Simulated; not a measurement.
Reactions of `N[SiH](F)Cl`.

Gas-phase electronic energies from the program, PBE0-D4/def2-TZVP geometries. CCSD(T)/CBS is the MP2 limit (def2-TZVPP, def2-QZVPP) plus CCSD(T) − MP2 in def2-TZVPP, frozen cores. This one scheme is used for every species. DFT in def2-TZVPP. Open shells (•) are unrestricted, without spin–orbit coupling. For Ge outer-core shells are correlated without core-valence functions, which leaves a few kJ/mol of doubt a bond. Scalar relativity is left out up to krypton. Each species was taken in one conformer, which may not be the lowest.

```json
{"reaction": "`N[SiH](F)Cl` + `[F][GeH3]` → `N[SiH](Cl)[GeH2][F]` + H–F", "CCSD(T)/CBS(def2) (kJ/mol)": "141"}
{"reaction": "`N[SiH](F)Cl` + HCl → `N[SiH](Cl)Cl` + H–F", "CCSD(T)/CBS(def2) (kJ/mol)": "?"}
{"reaction": "`N[SiH](F)Cl` + H–F → `N[SiH](F)F` + HCl", "CCSD(T)/CBS(def2) (kJ/mol)": "-49"}
{"reaction": "`N[SiH](F)Cl` + CH₃NH₂ → `CN[SiH](N)F` + HCl", "CCSD(T)/CBS(def2) (kJ/mol)": "31"}
{"reaction": "`N[SiH](F)Cl` + `[OH]`• → `N[Si](F)Cl`• + H₂O", "CCSD(T)/CBS(def2) (kJ/mol)": "-105"}
```

Task: Fill in the missing values. (An estimate is asked.)

Result: Computed: `N[SiH](F)Cl` + HCl → `N[SiH](Cl)Cl` + H–F: +47.6 kJ/mol.

Largest T1 diagnostic: 0.013, for `N[Si](F)Cl`•.

Wall times of runs on species here (2 to 12 atoms): CCSD(T)/def2-QZVPP single point (5 runs), 0.75 to 6 s each on 2 threads, plus one NVIDIA H100 GPU for one of the runs; PBE0-D4/def2-TZVP vibrational analysis (11 runs), 0.8 s to 2.7 min each on 2 to 4 threads. They ran on AMD EPYC 7R13 or Intel Xeon 6975P-C (where recorded). Some hosts and some GPUs were shared, and the program was a development build.
